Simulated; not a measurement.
Task: The table gives one normalised radial function P(r) = r R(r) (large component) of Fr14+ in [Xe] 4f14 5d5 (r in bohr). All-electron calculation, Dirac Kohn-Sham, revPBE, spin-unpolarised, spherical densities, point nucleus; open shells fill j = l - 1/2 first. Program: a radial shooting solver on a logarithmic mesh with Libxc functionals.

r	P
0.001179	0.0776
0.001802	0.1005
0.002753	0.1252
0.00424	0.1462
0.006479	0.1507
0.009901	0.1201
0.01525	0.0314
0.0233	-0.1084
0.03561	-0.2240
0.05441	-0.1556
0.08382	0.1601
0.1281	0.3112
0.1957	-0.1477
0.3015	-0.4173
0.4606	0.3683
0.7039	0.4837
1.076	-0.7653
1.657	-0.8917
2.532	-0.1714
3.869	-0.0042

Which n and l does it have? It may be an empty orbital.

Result: n = 6, l = 0: the number of nodes gives n - l - 1 = 5, the rise at small r points to l (this Dirac orbital starts as r^gamma with gamma = sqrt((l + 1)^2 - (Z/c)^2) = 0.77; the j = 1/2 orbital of l + 1 starts with the same power, but with a smaller coefficient, and then steepens), and the extent must fit the shell. The curve is that of 6s1/2. 6s1/2 (empty): eigenvalue -220.04 eV, 5 radial nodes at r = 0.0170, 0.0690, 0.177, 0.391, 0.842 bohr, <r> = 1.38 bohr, 90 % of the charge inside 1.91 bohr.

Time and hardware: the run behind this took 0.18 s of wall time on one thread (processor not recorded).
